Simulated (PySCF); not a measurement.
Species: C3H16Si4.
Atom-mapped SMILES: `[CH3:1][SiH2:2][C@H:3]([SiH3:4])[SiH2:5][CH2:6][SiH3:7]` (hydrogens: H8, H9, H10 on C1; H11, H12 on Si2; H13 on C3; H14, H15, H16 on Si4; H17, H18 on Si5; H19, H20 on C6; H21, H22, H23 on Si7)

The same species was optimised twice, with GFN2-xTB and with PBE0-D3(BJ)/def2-SVP (PySCF), and the same property calculations (PySCF, gas phase) were run on both structures.

```json
{"coordinate": "Si5–C6 (Å)", "GFN2-xTB": "1.900", "PBE0-D3(BJ)/def2-SVP": "1.882", "change": "-0.018"}
{"coordinate": "C1–Si2 (Å)", "GFN2-xTB": "1.895", "PBE0-D3(BJ)/def2-SVP": "1.879", "change": "-0.016"}
{"coordinate": "C3–Si4 (Å)", "GFN2-xTB": "1.901", "PBE0-D3(BJ)/def2-SVP": "1.884", "change": "-0.017"}
{"coordinate": "C3–Si5 (Å)", "GFN2-xTB": "1.902", "PBE0-D3(BJ)/def2-SVP": "1.886", "change": "-0.016"}
{"coordinate": "Si2–C3 (Å)", "GFN2-xTB": "1.906", "PBE0-D3(BJ)/def2-SVP": "1.891", "change": "-0.015"}
{"coordinate": "C6–Si7 (Å)", "GFN2-xTB": "1.896", "PBE0-D3(BJ)/def2-SVP": "1.881", "change": "-0.015"}
{"coordinate": "C1–Si2–C3 (°)", "GFN2-xTB": "110.7", "PBE0-D3(BJ)/def2-SVP": "111.6", "change": "+0.9"}
{"coordinate": "Si2–C3–Si4 (°)", "GFN2-xTB": "112.9", "PBE0-D3(BJ)/def2-SVP": "112.2", "change": "-0.7"}
{"coordinate": "C3–Si5–C6 (°)", "GFN2-xTB": "111.2", "PBE0-D3(BJ)/def2-SVP": "111.8", "change": "+0.6"}
{"coordinate": "Si2–C3–Si5 (°)", "GFN2-xTB": "113.9", "PBE0-D3(BJ)/def2-SVP": "113.3", "change": "-0.6"}
{"coordinate": "Si4–C3–Si5 (°)", "GFN2-xTB": "111.3", "PBE0-D3(BJ)/def2-SVP": "111.9", "change": "+0.6"}
{"coordinate": "Si5–C6–Si7 (°)", "GFN2-xTB": "115.4", "PBE0-D3(BJ)/def2-SVP": "115.1", "change": "-0.3"}
{"coordinate": "C1–Si2–C3–Si4 (°)", "GFN2-xTB": "66", "PBE0-D3(BJ)/def2-SVP": "65", "change": "-1"}
{"coordinate": "Si2–C3–Si5–C6 (°)", "GFN2-xTB": "-56", "PBE0-D3(BJ)/def2-SVP": "-56", "change": "0"}
{"coordinate": "C3–Si5–C6–Si7 (°)", "GFN2-xTB": "-55", "PBE0-D3(BJ)/def2-SVP": "-56", "change": "-1"}
```

Rotational constants: A = 1442, B = 676.9, C = 577.0 MHz (GFN2-xTB) against A = 1469, B = 684.1, C = 583.3 MHz (PBE0-D3(BJ)/def2-SVP). Point groups within 0.08 Å: C1 and C1.

On the GFN2-xTB structure: HOMO (eV) -8.41 [PBE0/pcSseg-1]; LUMO (eV) 0.25 [PBE0/pcSseg-1]; dipole (D) 0.74 [PBE0/pcSseg-1]; GIAO shielding of C1 (ppm) 195.4 [PBE0/pcSseg-1]; GIAO shielding of Si2 (ppm) 392.5 [PBE0/pcSseg-1]; GIAO shielding of C3 (ppm) 202.8 [PBE0/pcSseg-1]; GIAO shielding of Si4 (ppm) 420.8 [PBE0/pcSseg-1]; GIAO shielding of Si5 (ppm) 388.6 [PBE0/pcSseg-1]; GIAO shielding of C6 (ppm) 199.1 [PBE0/pcSseg-1]; GIAO shielding of Si7 (ppm) 425.4 [PBE0/pcSseg-1].

Question: What do these properties become on the PBE0-D3(BJ)/def2-SVP structure?

Answer: 
| property | level | on GFN2-xTB | on PBE0-D3(BJ)/def2-SVP | change |
| --- | --- | --- | --- | --- |
| HOMO (eV) | PBE0/pcSseg-1 | -8.41 | -8.49 | -0.08 |
| LUMO (eV) | PBE0/pcSseg-1 | 0.25 | 0.20 | -0.05 |
| dipole (D) | PBE0/pcSseg-1 | 0.74 | 0.93 | +0.19 |
| energy, GFN2-xTB geometry as zero (kcal/mol) | PBE0/pcSseg-1 | 0.0 | -1.8 | -1.8 |
| GIAO shielding of C1 (ppm) | PBE0/pcSseg-1 | 195.4 | 193.2 | -2.2 |
| GIAO shielding of Si2 (ppm) | PBE0/pcSseg-1 | 392.5 | 390.9 | -1.6 |
| GIAO shielding of C3 (ppm) | PBE0/pcSseg-1 | 202.8 | 202.1 | -0.7 |
| GIAO shielding of Si4 (ppm) | PBE0/pcSseg-1 | 420.8 | 417.3 | -3.5 |
| GIAO shielding of Si5 (ppm) | PBE0/pcSseg-1 | 388.6 | 387.6 | -1.0 |
| GIAO shielding of C6 (ppm) | PBE0/pcSseg-1 | 199.1 | 197.8 | -1.3 |
| GIAO shielding of Si7 (ppm) | PBE0/pcSseg-1 | 425.4 | 421.9 | -3.5 |

The heavy atoms differ by 0.021 Å rms after alignment. Among bonds between heavy atoms C3–Si4 and Si5–C6 change most and about equally (-0.018 to -0.017 Å). Changes are differences of the printed values. Neither structure is proved a minimum here.

Conformer computed: `[CH3:1][SiH2:2][C@H:3]([SiH3:4])[SiH2:5][CH2:6][SiH3:7]`: C1–Si2–C3–Si4 65°, Si2–C3–Si5–C6 -56°, C3–Si5–C6–Si7 -56°.

Wall time of the runs with 23 atoms in the input: PBE0/pcSseg-1 NMR shielding (2 runs), 90 s to 1.9 min each; PBE0-D3(BJ)/def2-SVP geometry optimisation, 5.1 min. They ran on one thread of Arm Neoverse N1. The times give a sense of scale, and aren't a controlled comparison. The hosts were shared with other jobs, which can slow a run.
